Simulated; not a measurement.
A set of 12 reactions (redistribution), with CCSD(T)/CBS values in kJ/mol:

| reaction | ΔE |
| --- | --- |
| `F[SiH2]S[SiH2]Cl` + `C[SiH2]B(C)C` → `C[SiH2]S[SiH2]F` + `CB(C)[SiH2]Cl` | -12.5 |
| `[BH2][AlH][BH]O` + `BCB(C)F` → `BCB(B)F` + `[CH3][AlH][BH]O` | 15.4 |
| `O[SiH](F)[AlH2]` + `B[CH2][GeH3]` → `F[SiH]([AlH2])[GeH3]` + `BCO` | 199.2 |
| `BB(N)O` + `F[SiH2]N[SiH](F)F` → `NB(O)[SiH2]F` + `BN[SiH](F)F` | -67.0 |
| `[NH2][Hf]([NH2])([OH])[Cl]` + `[OH][Sc]([Cl])[Cl]` → `[NH2][Hf]([NH2])([Cl])[Cl]` + `[OH][Sc]([OH])[Cl]` | 5.2 |
| `F[B](F)[SnH3]` + `C[SiH](O)[SiH2]O` → `C[SiH](O)[SnH3]` + `O[SiH2]B(F)F` | -16.3 |
| `BNCO` + `C=C([SiH3])SC` → `BC(=C)SC` + `OCN[SiH3]` | 84.7 |
| `F[B](F)[SnH3]` + `[CH3][Sn][NH2]` → `C[B](F)[SnH3]` + `[NH2][Sn][F]` | 9.7 |
| `O[Si](O)(Cl)[SiH](Cl)Cl` + `O[SiH](F)[SiH2]Cl` → `O[SiH](F)[SiH](Cl)Cl` + `O[Si](O)(Cl)[SiH2]Cl` | -1.0 |
| `C[CH2][Ge][O]C` + `COB(Cl)Cl` → `C[O][Ge][O]C` + `CCB(Cl)Cl` | 10.1 |
| `C[CH2][Ge][O]C` + `[F][SbH][SiH3]` → `C[CH2][Ge][F]` + `C[O][SbH][SiH3]` | 9.7 |
| `[F][Sn][Cl]` + `CO[Si](F)(F)F` → `C[O][Sn][Cl]` + `F[Si](F)(F)F` | -4.7 |

Gas-phase electronic energies from the program, PBE0-D4/def2-TZVP geometries. CCSD(T)/CBS is the MP2 limit (def2-TZVPP, def2-QZVPP) plus CCSD(T) − MP2 in def2-TZVPP, frozen cores. This one scheme is used for every species. DFT in def2-TZVPP. B3LYP here is the variant with VWN-RPA as its local correlation; programs differ in this. Elements past krypton have def2 core potentials. For Ge, Hf, Sb, Sc, Sn outer-core shells are correlated without core-valence functions, which leaves a few kJ/mol of doubt a bond. Scalar relativity is left out up to krypton. Each species was taken in one conformer, which may not be the lowest. Close contacts that the SMILES don't draw, and that count in the energies: O···B 1.68 Å in `BCO`.

(1) Give the mean, mean absolute and largest difference (level minus CCSD(T)/CBS, kJ/mol) for: r2SCAN-D4, PBE0-D4, B3LYP-D4, B2PLYP, PBE, B3LYP, HF/def2-TZVPP, MP2/def2-TZVPP, SCS-MP2/def2-TZVPP, CCSD(T)/def2-TZVPP, HF/def2-QZVPP, SCS-MP2/def2-QZVPP, MP2/CBS(def2), CCSD/CBS(def2). (An estimate is asked.)

The largest T1 diagnostic in the set is 0.017, for `[NH2][Sn][F]` (customary mark 0.02).

CCSD(T)/CBS is a level of theory with its own doubt, and the functionals carry their triple-zeta basis error, so these figures describe this set and don't rank the functionals.

## Answers

(1) The calculation gave: 
| level | mean | mean absolute | largest |
| --- | --- | --- | --- |
| r2SCAN-D4 | -1.5 | 4.2 | -16.3 |
| PBE0-D4 | -1.4 | 4.5 | -22.7 |
| B3LYP-D4 | -1.0 | 3.0 | -7.9 |
| B2PLYP | -0.7 | 1.6 | -4.6 |
| PBE | -3.6 | 7.2 | -36.4 |
| B3LYP | -1.3 | 3.7 | 9.4 |
| HF/def2-TZVPP | 4.2 | 8.2 | 29.6 |
| MP2/def2-TZVPP | 0.3 | 3.2 | 10.7 |
| SCS-MP2/def2-TZVPP | 0.5 | 2.6 | 8.3 |
| CCSD(T)/def2-TZVPP | 0.9 | 2.5 | 12.5 |
| HF/def2-QZVPP | 4.4 | 8.3 | 31.4 |
| SCS-MP2/def2-QZVPP | 0.1 | 2.3 | 10.6 |
| MP2/CBS(def2) | -0.6 | 2.7 | 11.5 |
| CCSD/CBS(def2) | 0.8 | 1.5 | 5.5 |

Wall-clock times of runs on species here (3 to 16 atoms): PBE0-D4/def2-TZVPP single point (46 runs), 0.85 to 13 s each on 2 to 4 threads, plus one NVIDIA H100 GPU for 3 of the runs; B3LYP-D4/def2-TZVPP single point (46 runs), 1.1 to 17 s each on 2 to 4 threads, plus one NVIDIA H100 GPU for 3 of the runs; CCSD(T)/def2-QZVPP single point, 14 s on one NVIDIA H100 GPU, with 2 threads; MP2/def2-QZVPP single point (45 runs), 3 to 36 s each on 2 to 4 threads, plus one NVIDIA H100 GPU for 4 of the runs; PBE0-D4/def2-TZVP vibrational analysis (33 runs), 22 s to 3.6 min each on 2 to 4 threads, plus one NVIDIA H100 GPU for one of the runs; CCSD(T)/def2-TZVPP single point (46 runs), 2.9 s to 16 min each on 2 to 4 threads, plus one NVIDIA H100 GPU for 4 of the runs. They ran on various AMD EPYC, Arm Neoverse and Intel Xeon processors (where recorded). Some hosts and some GPUs were shared, and the program was a development build.
